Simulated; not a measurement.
Results of a calculation; reference values are marked as such.
Mc, configuration [Rn] 5f14 6d10 7s2 7p3 (a chosen configuration; the ground configuration is not known).

Level of theory: scalar-relativistic Kohn-Sham, r2SCAN, spin-polarised, spherical densities, finite nucleus; open shells are filled with parallel spins first (spin-orbit coupling, left out, can overturn this in heavy ions); meta-GGA in the generalised Kohn-Sham scheme; Fermi nuclear charge, rms radius 6.1 fm (estimated from 0.836 A^(1/3) + 0.57 fm) (a radial shooting solver on a logarithmic mesh with Libxc functionals).

Energy parts (hartree):
| part | energy |
|---|---|
| total | -50433.2695 |
| kinetic | 68448.9726 |
| electron-nucleus | -135919.9503 |
| Hartree | 17755.3807 |
| exchange-correlation | -717.6725 |

Orbitals (lengths in bohr, moments of r in powers of bohr):
[
 {"orbital": "1s up", "occ.": "1", "eigenvalue (hartree)": "-7609.175", "<1/r>": "201.3", "<r^4>": "5.219e-08"},
 {"orbital": "1s down", "occ.": "1", "eigenvalue (hartree)": "-7609.174", "<1/r>": "201.3", "<r^4>": "5.219e-08"},
 {"orbital": "2s up", "occ.": "1", "eigenvalue (hartree)": "-1572.313", "<1/r>": "47.51", "<r^4>": "6.219e-06"},
 {"orbital": "2s down", "occ.": "1", "eigenvalue (hartree)": "-1572.313", "<1/r>": "47.51", "<r^4>": "6.219e-06"},
 {"orbital": "2p up", "occ.": "3", "eigenvalue (hartree)": "-1156.862", "<1/r>": "32.57", "<r^4>": "8.056e-06"},
 {"orbital": "2p down", "occ.": "3", "eigenvalue (hartree)": "-1156.862", "<1/r>": "32.57", "<r^4>": "8.056e-06"},
 {"orbital": "3s up", "occ.": "1", "eigenvalue (hartree)": "-425.1769", "<1/r>": "16.78", "<r^4>": "0.0002231"},
 {"orbital": "3s down", "occ.": "1", "eigenvalue (hartree)": "-425.1765", "<1/r>": "16.78", "<r^4>": "0.0002231"},
 {"orbital": "3p up", "occ.": "3", "eigenvalue (hartree)": "-314.5845", "<1/r>": "12.77", "<r^4>": "0.0003486"},
 {"orbital": "3p down", "occ.": "3", "eigenvalue (hartree)": "-314.5841", "<1/r>": "12.77", "<r^4>": "0.0003486"},
 {"orbital": "3d up", "occ.": "5", "eigenvalue (hartree)": "-251.1068", "<1/r>": "11.41", "<r^4>": "0.0002852"},
 {"orbital": "3d down", "occ.": "5", "eigenvalue (hartree)": "-251.1064", "<1/r>": "11.41", "<r^4>": "0.0002852"},
 {"orbital": "4s up", "occ.": "1", "eigenvalue (hartree)": "-123.6696", "<1/r>": "7.300", "<r^4>": "0.004143"},
 {"orbital": "4s down", "occ.": "1", "eigenvalue (hartree)": "-123.6688", "<1/r>": "7.300", "<r^4>": "0.004143"},
 {"orbital": "4p up", "occ.": "3", "eigenvalue (hartree)": "-87.88609", "<1/r>": "5.832", "<r^4>": "0.006991"},
 {"orbital": "4p down", "occ.": "3", "eigenvalue (hartree)": "-87.88541", "<1/r>": "5.832", "<r^4>": "0.006991"},
 {"orbital": "4d up", "occ.": "5", "eigenvalue (hartree)": "-63.67034", "<1/r>": "5.194", "<r^4>": "0.008557"},
 {"orbital": "4d down", "occ.": "5", "eigenvalue (hartree)": "-63.66960", "<1/r>": "5.194", "<r^4>": "0.008557"},
 {"orbital": "4f up", "occ.": "7", "eigenvalue (hartree)": "-41.73787", "<1/r>": "4.817", "<r^4>": "0.007661"},
 {"orbital": "4f down", "occ.": "7", "eigenvalue (hartree)": "-41.73715", "<1/r>": "4.817", "<r^4>": "0.007660"},
 {"orbital": "5s up", "occ.": "1", "eigenvalue (hartree)": "-33.14231", "<1/r>": "3.450", "<r^4>": "0.05938"},
 {"orbital": "5s down", "occ.": "1", "eigenvalue (hartree)": "-33.14019", "<1/r>": "3.449", "<r^4>": "0.05938"},
 {"orbital": "5p up", "occ.": "3", "eigenvalue (hartree)": "-21.23985", "<1/r>": "2.789", "<r^4>": "0.1108"},
 {"orbital": "5p down", "occ.": "3", "eigenvalue (hartree)": "-21.23832", "<1/r>": "2.789", "<r^4>": "0.1108"},
 {"orbital": "5d up", "occ.": "5", "eigenvalue (hartree)": "-12.30547", "<1/r>": "2.392", "<r^4>": "0.1861"},
 {"orbital": "5d down", "occ.": "5", "eigenvalue (hartree)": "-12.30370", "<1/r>": "2.392", "<r^4>": "0.1860"},
 {"orbital": "5f up", "occ.": "7", "eigenvalue (hartree)": "-4.16576", "<1/r>": "1.973", "<r^4>": "0.4027"},
 {"orbital": "5f down", "occ.": "7", "eigenvalue (hartree)": "-4.16319", "<1/r>": "1.973", "<r^4>": "0.4027"},
 {"orbital": "6s up", "occ.": "1", "eigenvalue (hartree)": "-6.55998", "<1/r>": "1.602", "<r^4>": "0.9658"},
 {"orbital": "6s down", "occ.": "1", "eigenvalue (hartree)": "-6.55480", "<1/r>": "1.601", "<r^4>": "0.9681"},
 {"orbital": "6p up", "occ.": "3", "eigenvalue (hartree)": "-3.21591", "<1/r>": "1.225", "<r^4>": "2.446"},
 {"orbital": "6p down", "occ.": "3", "eigenvalue (hartree)": "-3.21467", "<1/r>": "1.225", "<r^4>": "2.437"},
 {"orbital": "6d up", "occ.": "5", "eigenvalue (hartree)": "-0.81733", "<1/r>": "0.8770", "<r^4>": "10.50"},
 {"orbital": "6d down", "occ.": "5", "eigenvalue (hartree)": "-0.80688", "<1/r>": "0.8881", "<r^4>": "9.339"},
 {"orbital": "7s up", "occ.": "1", "eigenvalue (hartree)": "-0.71569", "<1/r>": "0.6162", "<r^4>": "37.22"},
 {"orbital": "7s down", "occ.": "1", "eigenvalue (hartree)": "-0.66065", "<1/r>": "0.6431", "<r^4>": "30.83"},
 {"orbital": "7p up", "occ.": "3", "eigenvalue (hartree)": "-0.18879", "<1/r>": "0.3908", "<r^4>": "222.8"}
]

The highest occupied level is 7p up at -5.137 eV. Summed over all electrons, <r^2> = 93.91 bohr^2, which gives a Langevin (diamagnetic) susceptibility term of -74.4 x 10^-6 cm^3/mol. The electron density at the nucleus is 5.382e+07 e/bohr^3 (large components only).

The run behind this took 0.45 s (wall time) on one thread (processor not recorded).
